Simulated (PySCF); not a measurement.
# Assigning NMR signals

Molfile (atoms numbered from 1):
```
C7H13FOSi
     RDKit          3D

 23 22  0  0  0  0  0  0  0  0999 V2000
    2.6858    0.2456   -0.0754 C   0  0  0  0  0  0  0  0  0  0  0  0
    1.3742   -0.4526    0.1620 C   0  0  0  0  0  0  0  0  0  0  0  0
    1.5143   -1.8648    0.5177 C   0  0  0  0  0  0  0  0  0  0  0  0
    0.7584   -2.6558    0.9805 O   0  0  0  0  0  0  0  0  0  0  0  0
    2.7862   -2.3168    0.2378 F   0  0  0  0  0  0  0  0  0  0  0  0
    0.1773    0.1549    0.0115 C   0  0  0  0  0  0  0  0  0  0  0  0
    0.1081    1.9618   -0.5921 Si  0  0  0  0  0  4  0  0  0  0  0  0
   -1.1345   -0.5408    0.2501 C   0  0  0  0  0  0  0  0  0  0  0  0
   -1.8825   -0.7215   -1.0729 C   0  0  0  0  0  0  0  0  0  0  0  0
   -1.9821    0.2425    1.2544 C   0  0  0  0  0  0  0  0  0  0  0  0
    2.5733    1.3240   -0.0340 H   0  0  0  0  0  0  0  0  0  0  0  0
    3.0884   -0.0272   -1.0513 H   0  0  0  0  0  0  0  0  0  0  0  0
    3.4155   -0.0549    0.6748 H   0  0  0  0  0  0  0  0  0  0  0  0
    0.9283    2.0959   -1.7977 H   0  0  0  0  0  0  0  0  0  0  0  0
    0.5957    2.8280    0.4848 H   0  0  0  0  0  0  0  0  0  0  0  0
   -1.2531    2.3698   -0.9384 H   0  0  0  0  0  0  0  0  0  0  0  0
   -0.9608   -1.5312    0.6720 H   0  0  0  0  0  0  0  0  0  0  0  0
   -2.1091    0.2369   -1.5329 H   0  0  0  0  0  0  0  0  0  0  0  0
   -2.8167   -1.2492   -0.8961 H   0  0  0  0  0  0  0  0  0  0  0  0
   -1.2850   -1.3066   -1.7685 H   0  0  0  0  0  0  0  0  0  0  0  0
   -2.8942   -0.3091    1.4704 H   0  0  0  0  0  0  0  0  0  0  0  0
   -1.4357    0.3773    2.1852 H   0  0  0  0  0  0  0  0  0  0  0  0
   -2.2568    1.2208    0.8681 H   0  0  0  0  0  0  0  0  0  0  0  0
  1  2  1  0
  2  3  1  0
  3  4  2  0
  3  5  1  0
  2  6  2  0
  6  7  1  0
  6  8  1  0
  8  9  1  0
  8 10  1  0
  1 11  1  0
  1 12  1  0
  1 13  1  0
  7 14  1  0
  7 15  1  0
  7 16  1  0
  8 17  1  0
  9 18  1  0
  9 19  1  0
  9 20  1  0
 10 21  1  0
 10 22  1  0
 10 23  1  0
M  END
```

PySCF 2.14 calculation with PBE0/pcSseg-1 with gauge-including orbitals and geometry: GFN2-xTB; rapidly exchanging positions averaged, no solvent, a single conformation, non-relativistic Hamiltonian.

δ = σ(ref) − σ, references computed at the same level: TMS for 13C (186.93 ppm), 1H (31.72 ppm).

(1) Assign these signals to the numbered atoms. 13C{1H} NMR (computed): δ 183.5, 164.4, 135.4, 34.3, 24.0, 22.7.

(2) Assign these signals to the numbered atoms. 1H NMR (300 MHz, computed): δ 5.14 (sept, 1H), 4.25 (s, 3H), 2.15 (s, 3H), 1.05 (d, 6H).

Results:

(1) 
```tsv
δ (ppm)	atoms	environment	reason
183.5	C6	β carbon of a C=C–C=O unit	conjugation with the carbonyl draws π density from the β position
164.4	C3	carbonyl carbon	–
135.4	C2	α carbon of a C=C–C=O unit	as expected for a trigonal carbon in a double bond
34.3	C8	allylic sp3 CH	saturated and bonded to C and H only
24.0	C1	allylic methyl carbon	saturated and bonded to C and H only
22.7	C9/C10	methyl carbon	a saturated carbon with 1 carbon neighbour and no heteroatom attached
```

C1 and C9/C10 lie closer than the usual error of such a calculation, so a measured spectrum could show them in the other order.

(2) 
5.14 → H17, hydrogen on an allylic sp3 CH
4.25 → H14/H15/H16, hydrogen on a silicon bonded to C
2.15 → H11/H12/H13, hydrogen on an allylic methyl carbon: allylic position
1.05 → H18/H19/H20/H21/H22/H23, hydrogen on a methyl carbon

Splittings by 19F in the carbon and heteronuclear signals aren't shown, as no couplings were computed. Shifts are as computed. Against solution values, carbons near 30 ppm lie about +3 ppm off and those near 130 ppm about +5 ppm. Of 1211 compounds with measured shifts, 218 miss one by over three times the rms of a fit or turn the order of signals round; such compounds aren't used in these exercises. No couplings were computed; multiplicities are counted from neighbouring protons, with m where these are inequivalent, close in shift, in a saturated or five-membered ring or joined by F or P, and br s for small geminal =CH2 splittings.

Timing: the PBE0/pcSseg-1 NMR shielding run behind this (23 atoms in its input) took 46 s of wall time on one thread of Arm Neoverse V2, with a peak memory of 1.1 GiB. The host was shared with other jobs.
